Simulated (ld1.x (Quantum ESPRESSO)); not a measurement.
Pseudopotential generation for F: ultrasoft, PBE, scalar-relativistic.

- Element: fluorine (F)
- Generator: ld1.x (Quantum ESPRESSO) 7.5
- Type: ultrasoft
- Functional: PBE
- Relativity: scalar-relativistic
- Frozen core: [He]
- Valence charge: 7
- Reference configuration: 2s2 2p5
- Partial waves: 2s (bound): rcut 0.45, rcutus 0.50 bohr; 2s channel at -1.35 Ry: rcut 0.45, rcutus 0.50 bohr; 2p (bound): rcut 0.70, rcutus 0.95 bohr; 2p channel at 2.55 Ry: rcut 0.70, rcutus 0.95 bohr
- Local potential: all-electron potential smoothed inside 0.85 bohr (lloc = -1)
- Core correction: a·sin(br)/r model core inside 0.25 bohr
- Augmentation charge: PSQ, radius 0.45 bohr

All-electron outer shells of the reference configuration (PBE, scalar-relativistic, ld1.x):

```tsv
shell	level (eV)	outermost node (bohr)	outermost maximum (bohr)
1s	-663.37	–	0.11
2s	-29.90	0.24	0.76
2p	-11.11	–	0.71
```

Q: Does the generator finish with these settings?

A: No. ld1.x (Quantum ESPRESSO) 7.5 stopped with "run_pseudo: Errors in PS-KS equation": the pseudo-atom solver did not find the valence states with the expected number of nodes, which is the usual sign of a ghost state. Before that it printed "Warning: n=1, l=0 expected 0 nodes, found 1".

The run behind this lasted 0.73 s of wall time on one thread (processor not recorded).
